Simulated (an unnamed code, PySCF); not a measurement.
Gas-phase reaction R1 + R2 → P1, each structure at its B3LYP-D3(BJ)/def2-TZVP stationary point, reached from a drawn start (curvature not checked).
R1, H2O (SMILES O) (charge 0, multiplicity 1):
```xyz
3

O      0.00000     0.00000     0.38961
H      0.00000     0.76499    -0.19486
H      0.00000    -0.76499    -0.19486
```
R2, ClCuH4O2 (SMILES O.O.[Cl][Cu]) (charge 0, multiplicity 1):
```xyz
8

Cl    -2.7754    -0.1618     0.8086
Cu    -1.3729     0.0767    -0.7425
O      0.4317     0.2045    -1.5292
H      0.9108     0.0980    -0.6722
H      0.6989     1.0458    -1.9170
O      0.8952    -0.1678     1.1257
H     -0.0388    -0.1280     1.3971
H      1.2507    -0.9674     1.5293
```
P1, ClCuH6O3 (SMILES O.O.O.[Cl][Cu]) (charge 0, multiplicity 1):
```xyz
11

Cl    -3.46169     0.60235     0.17170
Cu    -1.59192    -0.30545    -0.08747
O      0.21697    -0.97166    -0.27750
H      0.64782    -0.82792     0.59257
H      0.64790    -0.39012    -0.94040
O      0.82125    -0.35328     2.31949
H      0.03004     0.15017     2.55042
H      0.92020    -1.02276     3.00552
O      0.82077     0.92517    -2.15608
H      0.91936     0.71896    -3.09223
H      0.02951     1.47456    -2.08602
```

P less R. No zero-point or thermal terms; no spin–orbit coupling. One arrangement of each flexible species, with no search for the lowest. No counterpoise correction.

Frozen-core correlation throughout.

Codes used: unnamed code (Gaussian basis) for Hartree–Fock, density functionals and correlated methods; PySCF for the D3/D4 terms. All values are computed, each at the level named.

```csv
level,reaction energy (kJ/mol)
HF/def2-TZVPPD,-22.5
PBE-D3(BJ)/def2-TZVPPD,-44.5
PBE-D4/def2-TZVPPD,-44.5
r2SCAN-D4/def2-TZVPPD,-43.4
wB97X-V/def2-TZVPPD,-38.7
B2PLYP-D3(BJ)/def2-TZVPPD,-41.7
MP2/def2-SVPD,-41.6
CCSD/def2-SVPD,-36.4
CCSD(T)/def2-SVPD,(withheld)
```

Complete the blanks.


- CCSD(T)/def2-SVPD, reaction energy (kJ/mol): -39.3

The unnamed code is a quantum-chemistry and plane-wave program.
